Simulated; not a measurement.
Computed with an electronic-structure code on PBE0-D4/def2-TZVP structures; ΔE is electronic, products minus reactants. CCSD(T)/CBS adds triple-zeta CCSD(T) − MP2 to the extrapolated MP2 energy (def2 sets, frozen cores). Functionals use def2-TZVPP. B3LYP here is the variant with VWN-RPA as its local correlation; programs differ in this. Each species was taken in one conformer, which may not be the lowest.

Consider the formal exchange of groups at a B–O bond: `SB[O][AlH][Cl]` + `C=C(C)F` → `C=C(F)BS` + `C[O][AlH][Cl]`.

`SB[O][AlH][Cl]`:

```xyz
8

S    -1.139   -2.023    0.463
B    -1.029   -0.320   -0.146
O     0.096    0.373    0.065
Al    1.576    1.141    0.201
Cl    2.958    0.875   -1.336
H    -2.388   -2.247    0.029
H    -1.962    0.165   -0.720
H     1.888    2.036    1.442
```

`C=C(C)F`:

Z-matrix (Å, degrees):
```
C
C 1 1.480
H 1 1.093 2 110.3
H 1 1.093 2 110.3 3 118.5
H 1 1.089 2 110.7 3 -120.7
F 2 1.347 1 111.9 3 -59.2
C 2 1.321 1 128.8 3 120.8
H 7 1.082 2 120.9 1 180.0
H 7 1.080 2 120.0 1 -0.0
```

`C=C(F)BS`:

Z-matrix (Å, degrees):
```
C
C 1 1.330
H 1 1.081 2 119.1
H 1 1.084 2 122.0 3 180.0
F 2 1.352 1 118.3 3 180.0
B 2 1.543 1 124.4 3 0.0
S 6 1.775 2 118.9 1 180.0
H 6 1.190 2 119.7 1 -0.0
H 7 1.343 6 97.2 2 180.0
```

`C[O][AlH][Cl]`:

Cartesian coordinates in Å:
```
C -0.348 -1.155 -0.464
O 0.220 -0.356 0.536
Al 0.507 1.275 0.768
Cl -0.068 2.629 -0.725
H -1.203 -1.705 -0.059
H -0.691 -0.566 -1.322
H 0.387 -1.884 -0.819
H 1.195 1.762 2.085
```

Task: Is it downhill or uphill in electronic energy at CCSD(T)/CBS, and by how much? (Best estimate.)

Result: Computed: Uphill: ΔE = +43.3 kcal/mol.

Task: What do these levels give: LDA (SPW92), PBE-D4, BLYP-D4, PBE0-D4, r2SCAN0-D4, ωB97X-V, BLYP, B3LYP, CAM-B3LYP, HF/def2-TZVPP, MP2/def2-TZVPP, HF/def2-QZVPP? (Estimate.)

Result: The calculation gave: LDA (SPW92) 42.3, PBE-D4 40.4, BLYP-D4 40.2, PBE0-D4 42.3, r2SCAN0-D4 44.1, ωB97X-V 42.5, BLYP 40.7, B3LYP 42.3, CAM-B3LYP 43.5, HF/def2-TZVPP 45.7, MP2/def2-TZVPP 44.2, HF/def2-QZVPP 45.9 kcal/mol.

Largest T1 diagnostic among the species: 0.014.

Leaving LDA and LC-ωPBE aside and taking each functional with its dispersion term where it has one, the values, not all of them listed here, spread over 4.4 kcal/mol, from revPBE-D4 to r2SCAN0-D4. LDA lies +1.7 kcal/mol from PBE without D4. From BLYP to BHLYP (50 % exact exchange), in def2-TZVPP and without D4, ΔE moves by +3.5 kcal/mol. At CCSD(T), def2-SVP lies +1.1 kcal/mol from the extrapolated value and def2-TZVPP −0.4 kcal/mol.

Wall times of runs on species here (8 to 9 atoms): revPBE-D4/def2-TZVPP single point (4 runs), 1.1 to 4.7 s each; PBE-D4/def2-TZVPP single point (4 runs), 1.3 to 5 s each; LC-wPBE/def2-TZVPP single point (3 runs), 1.3 to 4.8 s each; wB97X-V/def2-TZVPP single point (4 runs), 3.9 to 16 s each; PBE0-D4/def2-TZVP relaxation (4 runs), 11 to 79 s each; PBE0-D4/def2-TZVP vibrational analysis (4 runs), 53 s to 3.2 min each. They ran on 2 to 4 threads of Arm Neoverse V1 (where recorded). Some hosts were shared, and the program was a development build.
